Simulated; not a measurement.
All-electron atom: Zn in [Ar] 3d10 4s2.

All-electron calculation, scalar-relativistic Kohn-Sham, PW91, spin-unpolarised, spherical densities, finite nucleus; Fermi nuclear charge, rms radius 3.9283 fm. Program: a radial shooting solver on a logarithmic mesh with Libxc functionals.

Energy parts (hartree):
part                       energy
total                 -1796.43946
kinetic                1824.99022
electron-nucleus      -4328.43061
Hartree                 778.95190
exchange-correlation    -71.95097

Orbitals (lengths in bohr, moments of r in powers of bohr; <r^-3> diverges for s and p1/2; r(90%) holds 90 % of the orbital's charge):
orbital  occ.  eigenvalue (hartree)  <r^-3>  r(90%)     <r^2>   <1/r>
1s          2             -350.1316       -  0.0899  0.003405   30.23
2s          2             -42.57683       -   0.350   0.06037   6.586
2p          6             -36.91392   795.1   0.324   0.04819   6.463
3s          2              -4.74925       -    1.02    0.5361   2.090
3p          6              -3.06707   103.0    1.10    0.6014   1.935
3d         10              -0.37578   9.460    1.61     1.132   1.510
4s          2              -0.22219       -    4.11     8.260  0.4935
4p          0              -0.04309   2.007    7.06     23.00  0.3042

The highest occupied level is 4s at -6.046 eV. The density falls to 0.001 e/bohr^3 at r = 4.17 bohr. The electron density at the nucleus is 2.535e+04 e/bohr^3 (large components only).

Run on one thread of a shared host, so times are rough (Intel(R) Xeon(R) Platinum 8259CL CPU @ 2.50GHz): 0.18 s of CPU time, 0.18 s wall, 21 iterations on 2437 mesh points.
